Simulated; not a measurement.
Reaction (formal exchange of groups at a C–Si bond): `C=C[SiH2]S` + `BN(C)[SiH3]` → `BN([SiH3])CC=C` + `[SiH3]S`

Computed with an electronic-structure code on PBE0-D4/def2-TZVP structures; ΔE is electronic, products minus reactants. CCSD(T)/CBS adds triple-zeta CCSD(T) − MP2 to the extrapolated MP2 energy (def2 sets, frozen cores). Functionals use def2-TZVPP. Each species was taken in one conformer, which may not be the lowest.

(1) Is it downhill or uphill in electronic energy at CCSD(T)/CBS, and by how much? (An estimate is asked.)

(2) What do these levels give: PBE-D4, revPBE-D4, CAM-B3LYP-D4, LC-ωPBE, HF/def2-TZVPP, SCS-MP2/def2-TZVPP? (Best estimate.)

Largest T1 diagnostic among the species: 0.012.

Results:

(1) The program gave: Uphill: ΔE = +31.5 kJ/mol.

(2) Computed: PBE-D4 31.5, revPBE-D4 29.9, CAM-B3LYP-D4 30.0, LC-ωPBE 32.3, HF/def2-TZVPP 33.1, SCS-MP2/def2-TZVPP 30.1 kJ/mol.

At CCSD(T), def2-SVP lies −13.3 kJ/mol from the extrapolated value and def2-TZVPP −1.9 kJ/mol. The D4 term adds −3.6 kJ/mol with B3LYP and −2.3 kJ/mol with PBE0; it sums over pairs of atoms, weighted by their polarisabilities, and B3LYP, whose exchange is more repulsive, gets the larger term.

B3LYP here is the variant with VWN-RPA as its local correlation; programs differ in this.

Wall-clock times of runs on species here (6 to 16 atoms): revPBE-D4/def2-TZVPP single point (4 runs), 1.2 to 3.9 s each; CCSD(T)/def2-TZVPP single point (4 runs), 8 s to 11 min each. They ran on 2 to 4 threads of AMD EPYC 9R45 or Arm Neoverse V1 (where recorded). Some hosts were shared with other jobs. The program was a development build.
